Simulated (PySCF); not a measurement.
**29Si chemical shifts**

Theory: shieldings: GIAO PBE0/pcSseg-1, geometry: PBE0-D3(BJ)/def2-SVP, in PySCF 2.14.0 with density-fitted response routines (equivalent nuclei averaged, no solvent, non-relativistic, one computed conformer).

Shieldings were converted by a linear fit to measured shifts: 29Si: δ = 279.39 − 0.832σ (rms 9.7 ppm, 87 shifts, 23.4 ppm with the 5 outliers that the fit left out vs TMS, solution or neat liquid). A few per cent of atoms miss by over 2 rms, more outside the fitted compound classes.

Problem. Give the 29Si shifts of `C#C[C@H]1CC[SiH2]1`, `CC1=CC=C[SiH2]1`.

Solution. 
```
          compound                                       environment  δ (ppm)
C#C[C@H]1CC[SiH2]1  silicon bonded to 2 C, 2 H, in a 4-membered ring    -28.5
   CC1=CC=C[SiH2]1  silicon bonded to 2 C, 2 H, in a 5-membered ring    -49.2
```

Problem. Order these by 29Si shift, lowest first.
A. CC#C[SiH]1CC1
B. C#CC1C[SiH2]C1
C. C[SiH]1C=CC=C1
D. F[Si](F)(F)F
E. [SiH3]CC=C1C=C1

Solution. A (-132.4 ppm, silicon bonded to 3 C, H, in a 3-membered ring), D (-99.5 ppm, silicon bonded to 4 F), E (-70.1 ppm, silicon bonded to C, 3 H), B (-42.4 ppm, silicon bonded to 2 C, 2 H, in a 4-membered ring), C (-26.1 ppm, silicon bonded to 3 C, H, in a 5-membered ring).

Timing: 7 timed runs behind this (PBE0/pcSseg-1 NMR shielding; inputs of 5 to 14 atoms) took 6.7 to 26 s of wall time each (median 14 s), on one thread of various Arm Neoverse processors. The hosts were shared with other jobs, which can slow a run.
